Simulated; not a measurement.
The numbers below are computed, except where a source is named.
Correlation energies from several functionals, in hartree. Species: Cd [Kr] 4d10 5s2; Rb [Kr] 5s1; As4+ [Ar] 3d10 4s1; Sr [Kr] 5s2; Cl16+ 1s1. Level of theory: non-relativistic Kohn-Sham, LDA (Slater exchange, Perdew-Wang correlation), spin-polarised, spherical densities, point nucleus (a radial shooting solver on a logarithmic mesh with Libxc functionals). Every spin shell is full or empty, so the densities are truly spherical. Functionals are evaluated on that one density, not self-consistently.

functional       Cd       Rb     As4+       Sr       Cl16+
PW92        -4.5507  -3.3448  -2.7564  -3.4412   -0.057272
VWN5        -4.5705  -3.3599  -2.7697  -3.4563   -0.057188
PZ          -4.5489  -3.3428  -2.7523  -3.4396   -0.057888
Chachiyo    -4.4895  -3.2971  -2.7176  -3.3925   -0.056910
PBEsol      -2.8702  -2.0546  -1.6529  -2.1131  -0.0086981
LYP         -2.4253  -1.7835  -1.4517  -1.8359           0
P86         -2.8738  -2.0484  -1.6394  -2.1112   -0.019377
PW91        -2.7364  -1.9498  -1.5746  -2.0045   -0.010000
OP (B88)    -2.3505  -1.7205  -1.4095  -1.7665           0
revTPSS     -2.5685  -1.8268  -1.4652  -1.8815           0
SCAN        -2.5409  -1.7996  -1.4474  -1.8574           0
r2SCAN      -2.5564  -1.8146  -1.4570  -1.8731           0
Tao-Mo      -2.4463  -1.7182  -1.3815  -1.7675           0

Timing: 5 timed runs behind this took 0.05 to 0.24 s of wall time each (median 0.21 s), on one thread (processor not recorded).
